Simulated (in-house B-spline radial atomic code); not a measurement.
**The bohrium ion Bh³⁺: [Ne] 3s2 (3p1/2)2 (3p3/2)3 3d10 4s2 4p6 4d10 4f14 5s2 5p6 5d10 5f14 6s2 6p6 6d4 7s1 (with a hole in an inner shell)**

Method: Dirac-Hartree-Fock, average of the jj configuration, Fermi nucleus of rms radius 5.97332 fm. Calculated with a radial B-spline atomic code at the basis-set limit.

Z_r = [3n² - l(l+1)]/(2<r>); Z_e = n√(-2ε); the last column is Slater's effective charge. Values are occupation-weighted means over j. An effective charge above Z reflects the relativistic contraction of the inner shells.

| shell | electrons | ε (eV) | <r> (bohr) | Z_r | Z_e | Slater |
| --- | --- | --- | --- | --- | --- | --- |
| 1s | 2 | -170440 | 0.0107 | 140.24 | 111.92 | 106.70 |
| 2s | 2 | -34223 | 0.04391 | 136.64 | 100.31 | 102.85 |
| 2p | 6 | -27593 | 0.04291 | 116.51 | 90.07 | 102.85 |
| 3s | 2 | -9215.6 | 0.1154 | 116.96 | 78.08 | 96.10 |
| 3p | 5 | -7531.2 | 0.1207 | 103.52 | 70.58 | 96.10 |
| 3d | 10 | -5767.5 | 0.1143 | 91.89 | 61.77 | 86.85 |
| 4s | 2 | -2658.6 | 0.2474 | 97.02 | 55.91 | 80.10 |
| 4p | 6 | -2042.9 | 0.2697 | 85.29 | 49.01 | 80.10 |
| 4d | 10 | -1436.1 | 0.2815 | 74.60 | 41.10 | 68.85 |
| 4f | 14 | -914.27 | 0.268 | 67.17 | 32.79 | 57.45 |
| 5s | 2 | -703.16 | 0.4964 | 75.55 | 35.94 | 50.35 |
| 5p | 6 | -495.59 | 0.5601 | 65.17 | 30.18 | 50.35 |
| 5d | 10 | -278.37 | 0.6426 | 53.69 | 22.62 | 36.85 |
| 6s | 2 | -150.02 | 1.048 | 51.52 | 19.92 | 18.35 |
| 6p | 6 | -91.883 | 1.276 | 41.53 | 15.59 | 18.35 |
| 5f | 14 | -88.901 | 0.795 | 39.62 | 12.78 | 25.45 |
| 6d | 4 | -39.26 | 1.802 | 28.30 | 10.19 | 6.95 |
| 7s | 1 | -35.989 | 2.455 | 29.94 | 11.38 | 5.80 |

The least bound orbital is 7s1/2 at -35.99 eV, and it is also the most diffuse (<r> = 2.455 bohr). The part-filled 3p shell lies below the filled 5f shell in orbital energy.

For the 1s electron the small component carries 18.3 % of the norm, the zero-frequency Breit interaction raises the level by 879.8 eV, self-energy by 672.8 eV, and vacuum polarisation lowers it by 215.9 eV.

The run behind this took 1.6 s on one thread (processor not recorded).
